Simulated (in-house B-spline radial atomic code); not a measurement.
Values are calculated unless marked as measured or tabulated.
## C6 from the polarisability at imaginary frequency: Rf2+

BSE on G0W0@HF linear response of the closed shell [Rn] 5f14 7s2, from an all-electron radial atomic-structure program (B-spline basis); scalar-relativistic (spin-free one-electron X2C), finite nucleus, no spin-orbit coupling; shells from n = 5 respond.

The dispersion coefficient of two like species is C6 = (3/π) ∫ α(iu)² du from 0 to ∞.

```
u (hartree)  α(iu) (bohr³)
          0          29.77
      0.156          24.54
      0.364          14.72
      0.624          8.722
       1.04          5.164
       1.56          3.406
       2.34          2.198
       3.64          1.302
        5.2         0.8165
       7.79         0.4544
         13         0.1984
         26        0.05804
```

Q: Fit one oscillator, α(iu) = α(0)/(1 + u²/ω²), through u = 0.364 and estimate C6.

A: From α(0)/α(iu) − 1 = 29.77/14.72 − 1 = 1.0224, ω = u/√1.0224 = 0.3600 hartree (9.8 eV). London's formula gives C6 = (3/4) α(0)² ω = 0.75 × 29.77² × 0.3600 = 239.3 hartree·bohr⁶, and the oscillator holds f = α(0) ω² = 3.86 electrons, of a sum of oscillator strengths of 48.8.

Q: How does that compare with the full integral?

A: The program's quadrature over all excitations gives C6 = 262.8, so the single oscillator is off by -9.0 %. At the last point the fit gives α = 0.00571 against 0.058: higher excitations, and deeper shells where there are any, keep the true curve higher at large u.

Cost: the run behind this took 3.8 s (wall time) on one thread of Intel Xeon Platinum 8559C (Emerald Rapids). The host was shared with other jobs.
